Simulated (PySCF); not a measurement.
## Vertical ionisation of several complexes

Computed with PySCF 2.14.0, PBE0, def2-SVP on the ligands and scalar-relativistic core potentials on the metal (def2; Stuttgart 1997 for actinides; CRENBL for Ra), no spin-orbit coupling, vacuum. One electron is taken off at the relaxed geometry; the lower of the one or two spin states computed is given. Charges are Mulliken's.

```tsv
compound	state	point group	M–first ligand (Å)	ionisation energy (eV)	−ε(HOMO) (eV)	state after	change of charge on M (e)	spin on M after (e)
HgF2	singlet	D∞h	1.917	12.62	9.86	doublet	0.39	0.07
LuH3(H2O)	singlet	C1	1.958	8.68	6.48	doublet	0.25	0.14
Ra(NH2)2	singlet	C2v	2.493	6.46	4.70	doublet	0.40	-0.05
Pb(OCH3)2	singlet	C2	2.107	8.66	6.84	doublet	0.26	-0.16
Hg(SH)2	singlet	C2	2.344	9.32	7.28	doublet	0.21	-0.01
```

Task: What follows for compound Y(CN)3, state singlet, point group D3h, M–first ligand (Å) 2.319?

Result: ionisation energy (eV): 11.72, −ε(HOMO) (eV): 9.95, state after: doublet, change of charge on M (e): 0.20, spin on M after (e): -0.01.

One start shape was tried for each compound. Distances are means of the shortest metal–ligand contacts. Open shells may have lower solutions than those found. Not shown here to be minima: Pb(OCH3)2.

Run times: 18 timed runs behind this (inputs of 3 to 11 atoms) took 0.8 s to 1.7 min of wall time each (median 7.9 s), on 2 threads of Arm Neoverse V1 or Arm Neoverse V2. The hosts were shared, so the times are rough.
